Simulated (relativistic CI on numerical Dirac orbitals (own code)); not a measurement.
# Slater and spin-orbit integrals, Ts26+

Method of calculation: Dirac-Coulomb-Breit CI, orbitals from a KLI potential per configuration, model QED (radiative potential, 1s self-energy scaled to tabulated hydrogen-like ionisation energies up to Z = 110 and extrapolated), unscaled Slater integrals (own radial code, finite nucleus).

Slater integrals F^k, G^k are unscaled and averaged over j, outside the closed core [Xe] 4f14 5d10 6p6; ζ comes from projecting the Hamiltonian with its Breit term on Σ l·s of the shell.

- 5f⁵6s²: F^2(5f,5f) = 181390, F^4(5f,5f) = 123400, F^6(5f,5f) = 92948, ζ(5f) = 25489 cm⁻¹; <r>(5f) = 0.5623, <r^2>(5f) = 0.36 (bohr units).
- 5f⁷: F^2(5f,5f) = 180250, F^4(5f,5f) = 122580, F^6(5f,5f) = 92298, ζ(5f) = 25013 cm⁻¹; <r>(5f) = 0.5661, <r^2>(5f) = 0.3649 (bohr units).
- 5f⁶6s: F^2(5f,5f) = 180820, F^4(5f,5f) = 122990, F^6(5f,5f) = 92623, ζ(5f) = 25251, G^3(5f,6s) = 67563 cm⁻¹; <r>(5f) = 0.5642, <r^2>(5f) = 0.3624, <r>(6s) = 0.7446, <r^2>(6s) = 0.6153 (bohr units).

Averages of the first 7 configurations, taken without configuration mixing, which lowers the lowest level and can move excited configurations by several eV; other configurations of the list can lie among them:

| Configuration | Parity | States | Average energy above the lowest level (eV) |
| --- | --- | --- | --- |
| 5f⁵6s² | odd | 2002 | 36.9 |
| 5f⁷ | odd | 3432 | 94.0 |
| 5f⁶6s | even | 6006 | 64.0 |
| 5f⁶7s | even | 6006 | 394.7 |
| 5f⁴6s²7s | even | 2002 | 344.6 |
| 5f⁵6s7s | odd | 8008 | 368.2 |
| 5f³6s²7s² | odd | 364 | 663.3 |

The run behind this took 2.7 s of wall time on one thread (processor not recorded).
